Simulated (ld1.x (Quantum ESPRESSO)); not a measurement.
Plane-wave convergence, TM potential for Te

Te (Z = 52), norm-conserving Troullier–Martins (Kleinman–Bylander form), made with ld1.x (Quantum ESPRESSO) 7.5 (PBE, scalar-relativistic). Core [Ar] 3d10 4s2, reference 4p6 4d10 5s2 5p4. Waves: 5s (bound): rc 1.95 bohr; 4p (bound): rc 1.40 bohr; 4d (bound): rc 1.35 bohr. Local part: the d channel. Core correction: Bessel-smoothed model core, default radius (core density twice the valence density).

Occupied shells without a wave of their own: 5p. They enter only through the test configuration that unscreens the potential, and ld1.x also counts them in the model core charge.

The pseudo-atom Hamiltonian at the reference potential is diagonalised in spherical Bessel functions j_l(qr) that vanish at 20 bohr, with q² up to the cutoff. All-electron valence levels (Ry): 5s -1.1104, 4p -8.4089, 5p -0.4375, 4d -3.0615.

Task: How do the lowest levels (Ry) of each channel move with the cutoff, and are there ghosts?

Result:

| cutoff (Ry) | s #1 | s #2 | p #1 | p #2 | d #1 | f #1 | Σ f·Δε (mRy) |
| --- | --- | --- | --- | --- | --- | --- | --- |
| 8 | -1.7097 | -1.0017 | -3.7349 | -0.0814 | -0.1172 | 0.1128 | 59208.7 |
| 12 | -5.1071 | -1.0989 | -5.3593 | -0.1631 | -0.4141 | 0.1128 | 45972.4 |
| 21 | -11.4886 | -1.1034 | -7.4364 | -0.3154 | -1.2305 | 0.1128 | 24728.6 |
| 30 | -14.1505 | -1.1088 | -8.1885 | -0.4036 | -1.8769 | 0.1128 | 13387.5 |
| 45 | -15.7079 | -1.1102 | -8.3985 | -0.4483 | -2.6500 | 0.1128 | 4215.3 |
| 55 | -15.9292 | -1.1103 | -8.4073 | -0.4542 | -2.8990 | 0.1128 | 1647.8 |
| 70 | -15.9885 | -1.1104 | -8.4079 | -0.4569 | -3.0240 | 0.1128 | 383.6 |
| 100 | -15.9946 | -1.1104 | -8.4088 | -0.4576 | -3.0606 | 0.1128 | 10.0 |
| 120 | -15.9959 | -1.1104 | -8.4089 | -0.4576 | -3.0612 | 0.1128 | 2.8 |
| 180 | -15.9978 | -1.1104 | -8.4089 | -0.4576 | -3.0614 | 0.1128 | 0.4 |
| 230 | -15.9978 | -1.1104 | -8.4089 | -0.4576 | -3.0615 | 0.1128 | 0.1 |
| 400 | -15.9978 | -1.1104 | -8.4089 | -0.4576 | -3.0615 | 0.1128 | 0.0 |

Result: ghost state, extra bound levels that the all-electron valence spectrum of the same l lacks: s at -217.7 eV (a true bound ghost makes a file unfit for plane-wave use); 10 mRy is reached at 100 Ry and 1 mRy at 180 Ry.

Note: ghost state, extra bound levels that the all-electron valence spectrum of the same l lacks: s at -217.7 eV. A true bound ghost makes a file unfit for plane-wave use. The potential misses its own reference levels by up to 0.3 eV. ld1.x takes every shell without a wave as core, so the model core holds the 5p electrons as well and exchange and correlation see them twice. This cancels in the reference configuration, but the file is broken for other ones, and its errors say nothing about a proper core correction. Its largest configuration-test error is -4291 meV.

The run behind this needed 1.5 s of wall time on one thread (processor not recorded).
